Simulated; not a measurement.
Results at the PBE0-D4/def2-TZVP geometry: HOMO–LUMO gap (PBE0/def2-TZVPP) 5.97 eV; HOMO energy (ωB97M-V/def2-TZVPP) -9.62 eV; size of the dipole moment (PBE/def2-TZVPP) 1.29 D.

Each molecule was computed in one conformer, which needn't be the lowest.

(1) Which molecule gave them?
A. `[NH2][Mg][Br]`
B. `[OH][Mg][N]([SiH3])[SiH3]`
C. `C[CH](C)[Mg][OH]`
D. `C[S][Mg][S]C`

## Answers

(1) B. The others give `[NH2][Mg][Br]`: 5.39, -9.09, 2.16; `C[S][Mg][S]C`: 5.35, -8.76, 1.58; `C[CH](C)[Mg][OH]`: 5.56, -8.51, 0.14.

Wall times of runs on species here: PBE0-D4/def2-TZVP vibrational analysis (4 runs), 41 s to 2.5 min each. They ran on 2 to 4 threads of Intel Xeon 6975P-C (where recorded). Some shared hosts; development build.
